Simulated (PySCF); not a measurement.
Species: C3H3ClF2O.
SMILES with atom numbers: `[O:1]=[CH:2][C:3]([F:4])([F:5])[CH2:6][Cl:7]` (hydrogens: H8 on C2; H9, H10 on C6)

Method: B3LYP/6-31G* geometry optimisation, gas phase in PySCF 2.14.0; density fitting, grid level 1; the optimiser is geomeTRIC in internal coordinates, started from a GFN2-xTB structure.

The end geometry, which sets the zero of energy:
```
atom  x, y, z in Å
O1      1.1833    1.5562   -0.7528
C2      1.3403    0.5519   -0.1065
C3      0.2439   -0.5199    0.0329
F4      0.4350   -1.4019   -1.0064
F5      0.4581   -1.2030    1.1890
C6     -1.1836   -0.0114   -0.0625
Cl7    -1.6138    1.0252    1.3415
H8      2.2891    0.2940    0.4055
H9     -1.8638   -0.8639   -0.0820
H10    -1.2892    0.5839   -0.9694
```

Question: These geometries come from the run, each turned onto the end geometry. Order them by energy, lowest first.
A.
```
atom  x, y, z in Å
O1      1.3172    1.4346   -0.8915
C2      1.2880    0.5864   -0.0584
C3      0.2540   -0.5600   -0.0599
F4      0.4322   -1.3323   -1.1691
F5      0.4887   -1.3831    0.9915
C6     -1.1763   -0.0324   -0.0394
Cl7    -1.3345    1.1528    1.2789
H8      1.9907    0.5231    0.7893
H9     -1.8799   -0.8472    0.1335
H10    -1.3808    0.4692   -0.9855
```
B.
```
atom  x, y, z in Å
O1      1.3783    1.3956   -0.9438
C2      1.3496    0.5608   -0.0750
C3      0.2486   -0.5246   -0.0379
F4      0.3939   -1.2842   -1.1695
F5      0.4847   -1.3236    1.0426
C6     -1.1900   -0.0255   -0.0274
Cl7    -1.5197    1.1020    1.3409
H8      2.0973    0.4926    0.7392
H9     -1.8552   -0.8840    0.0806
H10    -1.3882    0.5019   -0.9603
```
C.
```
atom  x, y, z in Å
O1      1.2968    1.4076   -0.9574
C2      1.3398    0.5547   -0.1077
C3      0.2464   -0.5288    0.0025
F4      0.3975   -1.3626   -1.0760
F5      0.4789   -1.2535    1.1296
C6     -1.1816   -0.0102   -0.0399
Cl7    -1.5694    0.9916    1.4035
H8      2.1611    0.4595    0.6301
H9     -1.8676   -0.8582   -0.0676
H10    -1.3027    0.6110   -0.9277
```
D.
```
atom  x, y, z in Å
O1      1.1535    1.6030   -0.6652
C2      1.3437    0.5480   -0.1151
C3      0.2420   -0.5111    0.0540
F4      0.4477   -1.4260   -0.9622
F5      0.4521   -1.1664    1.2263
C6     -1.1843   -0.0088   -0.0691
Cl7    -1.6566    1.0159    1.3269
H8      2.3296    0.2304    0.2808
H9     -1.8569   -0.8664   -0.1133
H10    -1.2716    0.5926   -0.9738
```

Answer: D (0.003 eV), C (0.011 eV), B (0.031 eV), A (0.095 eV).

In the order of the answer:

```csv
step,E above end (eV),largest force (eV/Å),rms force component (eV/Å),rms distance from end (Å),rms bond change (Å),bond most changed (Å)
10,0.003,0.24,0.056,0.065,0.002,C3–F4 +0.006
7,0.011,0.06,0.020,0.140,0.002,C3–F4 -0.005
1,0.031,0.23,0.060,0.208,0.004,C2–C3 +0.007
0,0.095,1.42,0.413,0.251,0.010,C6–Cl7 -0.018
```

The cost below is that of the whole optimisation. The run took 2.2 min on one thread of an Intel Xeon at 2.70 GHz, shared host with 64 logical CPUs at a one-minute load of 58, and the process peaked at 0.51 GiB of memory.
